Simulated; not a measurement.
AlH3 adduct: PBE0-D4/def2-SVP single points on relaxed structures, gas phase. Binding counts from free atoms in the multiplicity of their measured ground term, without zero-point energy. The structures are stationary points that may keep the symmetry of their start.

Question: Estimate the order by HOMO (eV), lowest first.
A. Al(NH3)H3 (AlNH6) (singlet)
B. Al(PF3)H3 (AlPH3F3) (singlet)
C. Al(CNMe)H3 (C2H6AlN) (singlet)
D. Al(NCMe)H3 (C2H6AlN) (singlet)
E. Al(H2S)H3 (AlH5S) (singlet)
F. Al(PMe2H)H3 (C2H10AlP) (singlet)
G. Al(CO)H3 (CH3AlO) (singlet)
H. Al(AsH3)H3 (AlAsH6) (singlet)
I. Al(H2O)H3 (AlOH5) (singlet)

Answer: B (-8.54), G (-8.28), H (-7.83), E (-7.77), I (-7.56), F (-7.45), A (-7.34), C (-7.28), D (-7.10).

In full:

| species | atoms | state | geometry | HOMO (eV) | LUMO (eV) | gap (eV) | binding per atom (eV) | point group (within 0.1 Å) |
| --- | --- | --- | --- | --- | --- | --- | --- | --- |
| Al(CO)H3 (CH3AlO) | 6 | singlet | PBE0-D4/def2-TZVP | -8.28 | -2.15 | 6.13 | 3.46 | C3v |
| Al(H2O)H3 (AlOH5) | 7 | singlet | PBE-D4/def2-TZVP | -7.56 | -0.38 | 7.18 | 2.81 | – |
| Al(H2S)H3 (AlH5S) | 7 | singlet | PBE0-D4/def2-TZVP | -7.77 | -0.20 | 7.57 | 2.48 | Cs |
| Al(PH3)H3 (AlPH6) | 8 | singlet | PBE-D4/def2-TZVP | -7.77 | 0.01 | 7.78 | 2.49 | – |
| Al(AsH3)H3 (AlAsH6) | 8 | singlet | r2SCAN-D4/def2-TZVP | -7.83 | -0.14 | 7.70 | 2.37 | – |
| Al(NH3)H3 (AlNH6) | 8 | singlet | r2SCAN-D4/def2-TZVP | -7.34 | 0.10 | 7.44 | 2.88 | C3v |
| Al(PF3)H3 (AlPH3F3) | 8 | singlet | PBE0-D4/def2-SVP | -8.54 | -0.91 | 7.63 | 3.02 | – |
| Al(NCMe)H3 (C2H6AlN) | 10 | singlet | r2SCAN-D4/def2-SVP | -7.10 | -0.89 | 6.21 | 3.71 | – |
| Al(CNMe)H3 (C2H6AlN) | 10 | singlet | r2SCAN-D4/def2-SVP | -7.28 | -0.99 | 6.29 | 3.62 | C3v |
| Al(NH2Me)H3 (CH8AlN) | 11 | singlet | r2SCAN-D4/def2-TZVP | -7.31 | 0.35 | 7.66 | 3.25 | Cs |
| Al(OMe2)H3 (C2H9AlO) | 13 | singlet | PBE0-D4/def2-SVP | -7.31 | 0.45 | 7.76 | 3.46 | – |
| Al(SMe2)H3 (C2H9AlS) | 13 | singlet | r2SCAN-D4/def2-SVP | -7.54 | 0.37 | 7.91 | 3.34 | Cs |
| Al(PMe2H)H3 (C2H10AlP) | 14 | singlet | PBE-D4/def2-SVP | -7.45 | 0.27 | 7.72 | 3.32 | – |
| Al(NHMe2)H3 (C2H10AlN) | 14 | singlet | r2SCAN-D4/def2-SVP | -7.30 | 0.52 | 7.82 | 3.47 | – |

The gap (eV) runs from 6.13 (Al(CO)H3) to 7.91 (Al(SMe2)H3).

Time and hardware: 42 of the runs behind this (inputs of 6 to 14 atoms) needed 0.3 to 28 s of wall time each (median 1.9 s), on 2 to 4 threads of various AMD EPYC, Arm Neoverse and Intel Xeon processors. Of these: PBE0-D4/def2-SVP single point (14 runs, 6 to 14 atoms), 0.3 to 1.7 s each on 2 to 4 threads; PBE0-D4/def2-TZVP relaxation (2 runs, 6 to 7 atoms), 4.3 to 4.9 s each on 2 to 4 threads; PBE-D4/def2-SVP relaxation (14 atoms), 9.5 s on 4 threads; PBE0-D4/def2-SVP relaxation (2 runs, 8 to 13 atoms), 15 to 28 s each on 4 threads. This isn't a like-for-like benchmark. The hosts were shared with other jobs. The program was a development build.
